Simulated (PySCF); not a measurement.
Static response to an electric field

Compound: C9H8.
Atom-mapped SMILES: `[CH:1]#[C:2]/[C:3]([CH3:4])=[CH:5]\[C:6]#[C:7][CH:8]=[CH2:9]` (hydrogens: H10 on C1; H11, H12, H13 on C4; H14 on C5; H15 on C8; H16, H17 on C9)

Geometry (GFN2-xTB, Å), atoms numbered from 1 in this order:
```
atom  x, y, z in Å
C1    -1.895   -1.992    1.083
C2    -1.809   -0.901    0.585
C3    -1.757    0.383    0.000
C4    -3.076    1.050   -0.240
C5    -0.580    0.957   -0.316
C6     0.664    0.355   -0.101
C7     1.752   -0.145    0.076
C8     3.012   -0.728    0.283
C9     4.157   -0.131   -0.040
H10   -1.949   -2.945    1.517
H11   -3.615    1.166    0.701
H12   -2.939    2.030   -0.692
H13   -3.693    0.438   -0.899
H14   -0.564    1.944   -0.765
H15    3.005   -1.714    0.731
H16    5.108   -0.605    0.132
H17    4.175    0.850   -0.486
```

Level: PBE0/def2-SVPD (PySCF), static field, nuclei fixed, core orbitals frozen in the response. The polarisability tensor in these axes (au):

```
x   207.44   2.22  -7.67
y     2.22 102.61 -17.74
z    -7.67 -17.74  72.13
```

Question: Give the principal values, the mean and the anisotropy Δα = √{½[(α1 − α2)² + (α2 − α3)² + (α1 − α3)²]}.

Answer: Principal values 63.73, 110.48 and 207.98 au; mean 127.39 au = 18.88 Å³ = 21.00 × 10⁻⁴⁰ C²·m²/J; Δα = 127.47 au (100 % of the mean).

Question: What is the dipole moment, and where does it point?

Answer: (-0.28, 0.20, -0.08) D, 0.36 D in size, pointing from the negative to the positive side. Measured along this direction, the outermost atoms are H16 at the negative end and H12 at the positive end.

Question: Estimate the molar refractivity from the static electronic polarisability.

Answer: Lorentz–Lorenz: R = (4π/3)N_A α = 2.5225 cm³/(mol·Å³) × 18.88 Å³ = 47.6 cm³/mol, in the limit of long wavelengths.

Question: Form Σ f/ω² (atomic units) for the 6 lowest TDDFT singlets, given as eV and f, and set it beside the mean polarisability, which is this sum over all singlets: 4.07, 0.6993; 4.38, 0.0000; 4.90, 0.0000; 5.28, 0.0030; 5.54, 0.0003; 5.82, 0.0944.

Answer: They add up to 33.35 au, 26.2 % of the 127.39 au; the largest single term is 31.20 au, from the state at 4.07 eV. Terms in order: 31.20, 0.00, 0.00, 0.08, 0.01, 2.06 au. Higher excitations give the rest. The strengths listed sum to 0.797.

Question: Find the Langevin capture rate constant for O2+ (31.990 u) meeting this molecule (116.063 u), k = 2.342 × 10⁻⁹ cm³/s × √(α in Å³ / reduced mass in u).

Answer: The reduced mass is 25.08 u, so k = 2.03 × 10⁻⁹ cm³/s. The formula leaves out the permanent dipole, which adds to the capture rate.

Geometry: GFN2-xTB; no solvent, vibrations or thermal averaging.

Time and hardware: a run of the TDDFT PBE0/def2-SVPD calculation behind this (17 atoms in its input) took 2 min on one thread of Intel Xeon at 2.5 GHz, with a peak memory of 1 GiB. The host was shared, so the time is rough.
